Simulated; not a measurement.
Reactions of C$_{2}$H$_{7}$BFN, SMILES `CC(N)BF`.

Program: an electronic-structure code. Geometries: PBE0-D4/def2-TZVP. ΔE: electronic, gas phase. CBS: MP2 limit from def2 TZ/QZ plus the TZ coupled-cluster correction, frozen cores. This one scheme is used for every species. Functionals use def2-TZVPP. For As, Ge outer-core shells are correlated without core-valence functions, which leaves a few kJ/mol of doubt a bond. Scalar relativity is left out up to krypton. One conformer a species, not always the lowest.

```tsv
reaction	ωB97X-V (kJ/mol)	B2PLYP (kJ/mol)	PBE0-D4 (kJ/mol)	ωB97M-V (kJ/mol)	CCSD(T)/CBS(def2) (kJ/mol)
`CC(N)BF` + CH₃OH → `COBF` + `CCN`	-153	-160	-151	-154	-153
`CC(N)BF` + `N=C=O` → `O=C=NBF` + `CCN`	-113	-122	-115	-114	-113
`CC(N)BF` + CH₃NH₂ → `CNC(C)N` + `BF`	37	39	42	40	38
`CC(N)BF` + `N[AsH2]` → `FB[AsH2]` + `CC(N)N`	-3	-2	-8	-1	-7
`CC(N)BF` + `N[SiH](N)N` → `CN[SiH](N)N` + `NCBF`	40	41	40	42	45
`CC(N)BF` + `C[O][GeH]([SH])[Cl]` → `C[O][GeH]([Cl])[S]C` + `NCBF`	12	11	10	12	12
`CC(N)BF` + `OCF` → `FBOCF` + `CCN`	-137	-144	-135	-138	-138
`CC(N)BF` + `N[SiH2][AlH2]` → `F[BH][AlH2]` + `CC(N)[SiH2]N`	49	51	55	46	48
`CC(N)BF` + `CCC(C)F` → `CBC(C)N` + `CC(F)CF`	182	188	181	184	189
`CC(N)BF` + `[SiH3]Cl` → `FB[SiH2]Cl` + `CCN`	30	31	26	35	32
```

Largest T1 diagnostic: 0.018, for `N=C=O`.

Wall-clock times of runs on species here: PBE0-D4/def2-TZVP vibrational analysis (21 runs), 2.1 s to 4.3 min each. They ran on 2 to 4 threads of various AMD EPYC, Arm Neoverse and Intel Xeon processors (where recorded). Some shared hosts; development build.
